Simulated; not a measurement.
Reactions of BH4NSe, SMILES `NB[SeH]`.

Gas-phase electronic energies from the program, PBE0-D4/def2-TZVP geometries. CBS: MP2 limit from def2 TZ/QZ plus the TZ coupled-cluster correction, frozen cores. This one scheme is used for every species. Functionals use def2-TZVPP. B3LYP here is the variant with VWN-RPA as its local correlation; programs differ in this. For Ge, Se outer-core shells are correlated without core-valence functions, which leaves a few kJ/mol of doubt a bond. Scalar relativity is left out up to krypton. Each species was taken in one conformer, which may not be the lowest. Close contacts that the SMILES don't draw, and that count in the energies: Cl···B 2.13 Å in `BC(C)Cl`; H···Al 2.01 Å in `B[CH](B)[AlH2]`.

| reaction | CCSD/CBS(def2) (kJ/mol) | B3LYP-D4 (kJ/mol) |
| --- | --- | --- |
| `NB[SeH]` + `BC(C)Cl` → `CC(Cl)BN` + `B[SeH]` | -22 | -21 |
| `NB[SeH]` + H₂ → `B[SeH]` + NH₃ | 88 | 96 |
| `NB[SeH]` + H–F → `FB[SeH]` + NH₃ | -10 | -14 |
| `NB[SeH]` + `SCCS` → `B[SeH]` + `NC(S)CS` | 186 | 187 |
| `NB[SeH]` + `B[CH2][GeH2][F]` → `B[CH2][GeH2][SeH]` + `NBF` | -75 | -78 |
| `NB[SeH]` + `FBF` → `FB(F)[SeH]` + `BN` | 12 | 9 |
| `NB[SeH]` + `N[SiH3]` → `[SiH3]NB[SeH]` + NH₃ | -1 | 0 |
| `NB[SeH]` + `CCCNC` → `CCB[SeH]` + `CNCN` | 137 | 137 |
| `NB[SeH]` + `B[CH](B)[AlH2]` → `B[CH]([AlH2])BN` + `B[SeH]` | -7 | -10 |
| `NB[SeH]` + `C1=NCC1` → `[SeH]C1CC=N1` + `BN` | 100 | 95 |

(1) Give the CCSD(T)/CBS values in the same order. (Best estimate.)

Largest T1 diagnostic: 0.014, for `B[CH](B)[AlH2]`.

## Answers

(1) The calculation gave: -20, 91, -9, 183, -74, 12, -3, 136, -7, 98 kJ/mol.

Wall-clock times of runs on species here (2 to 16 atoms): PBE0-D4/def2-TZVPP single point (25 runs), 0.05 to 6 s each; PBE0-D4/def2-TZVP vibrational analysis (20 runs), 0.15 s to 4.3 min each. They ran on 2 to 4 threads of various AMD EPYC, Arm Neoverse and Intel Xeon processors (where recorded). Some hosts were shared with other jobs. The program was a development build.
